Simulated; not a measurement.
H₆Ge₂, charge -1, doublet, at a GFN2-xTB geometry (a state made from the parent by changing its charge; the spin is typed, not shown lowest) (a gas-phase anion, which may not be bound at this level).

Here is a job for the program.
Input:
```yaml
crystal:
  periodic: [false, false, false]
  atoms:
    - {symbol: Ge, position_ang: [-1.23522005, 0.51292370, -0.12591087]}
    - {symbol: Ge, position_ang: [1.23525908, -0.51205515, 0.12902469]}
    - {symbol: H, position_ang: [-1.92530595, -0.60516687, -1.02753875]}
    - {symbol: H, position_ang: [-2.47835897, 1.61253592, -0.42053532]}
    - {symbol: H, position_ang: [-1.94017119, -0.02486483, 1.19983024]}
    - {symbol: H, position_ang: [2.47831690, -1.61347220, 0.41717868]}
    - {symbol: H, position_ang: [1.96734679, 0.62962708, 0.96829304]}
    - {symbol: H, position_ang: [1.89692349, -0.02645262, -1.23686999]}
basis:
  gaussian:
    orbitals: aug-cc-pVDZ
hamiltonian:
  xc: b3lyp
total_charge: -1
magnetization: {spin_polarized: true, initial_magnetization: 1}
```

Question: Give the total energy at the level B3LYP/aug-cc-pVDZ run with an electronic-structure code.

Answer: -4157.619393 Ha

Question: Predict the number of basis functions from B3LYP/aug-cc-pVDZ.

Answer: 126

Question: Give the <S^2> at the level B3LYP/aug-cc-pVDZ.

Answer: 0.758

A gas-phase anion may not be bound at this level; its values then depend on the basis.
